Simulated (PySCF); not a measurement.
B(H)2(F)(NH3) (BFH5N), SMILES BF.N (of its parts, which are bonded in the computed structure), neutral, multiplicity 1. Atoms are numbered in the order given.

```xyz
8

B      0.6492    -0.2647     0.0000
H      1.2974    -0.2320     1.0229
H      1.2974    -0.2320    -1.0229
F     -0.3754    -1.2201     0.0000
N     -0.1911     1.1857     0.0000
H     -0.7852     1.2452    -0.8232
H      0.4457     1.9774     0.0000
H     -0.7852     1.2452     0.8232
```
Charge 0, spin multiplicity 1.

Geometry optimised at B3LYP-D3(BJ)/def2-TZVP.

Calculation: B3LYP-D3(BJ)/def2-TZVP in PySCF.

Harmonic, unscaled wavenumbers; measured fundamentals usually lie a few per cent lower.

Task: Estimate the vibrational spectrum. (An estimate is asked for; the answer gives what the named calculation found.)

Result: 
| mode | ν (cm⁻¹) | IR (km/mol) | Raman (Å⁴/amu) | depolarisation | moving atoms (share of kinetic energy) |
|---|---|---|---|---|---|
| 1 | 185 | 0.3 | 0.0 | – | H 91 % |
| 2 | 323 | 9.6 | 0.5 | 0.44 | F 36 %, H 30 %, N 24 %, B 11 % |
| 3 | 578 | 31.9 | 3.1 | 0.49 | B 46 %, N 31 %, H 23 % |
| 4 | 637 | 0.8 | 0.5 | 0.75 | H 95 % |
| 5 | 803 | 39.4 | 1.5 | 0.73 | H 55 %, N 17 %, F 15 %, B 13 % |
| 6 | 1000 | 19.9 | 6.4 | 0.75 | H 84 %, B 11 % |
| 7 | 1023 | 59.4 | 3.2 | 0.68 | B 36 %, F 32 %, H 31 % |
| 8 | 1064 | 44.8 | 3.1 | 0.75 | H 71 %, B 17 %, N 12 % |
| 9 | 1196 | 180.3 | 2.6 | 0.70 | H 84 %, B 14 % |
| 10 | 1259 | 113.9 | 4.4 | 0.70 | H 74 %, B 24 % |
| 11 | 1316 | 152.9 | 2.4 | 0.33 | H 84 %, N 16 % |
| 12 | 1649 | 28.0 | 4.4 | 0.75 | H 95 % |
| 13 | 1663 | 27.7 | 5.1 | 0.69 | H 95 % |
| 14 | 2439 | 164.2 | 149.1 | 0.07 | H 96 % |
| 15 | 2473 | 310.2 | 54.7 | 0.75 | H 89 %, B 11 % |
| 16 | 3439 | 3.7 | 121.8 | 0.00 | H 98 % |
| 17 | 3540 | 33.3 | 47.0 | 0.75 | H 92 %, N 8 % |
| 18 | 3556 | 35.0 | 40.4 | 0.75 | H 92 %, N 8 % |
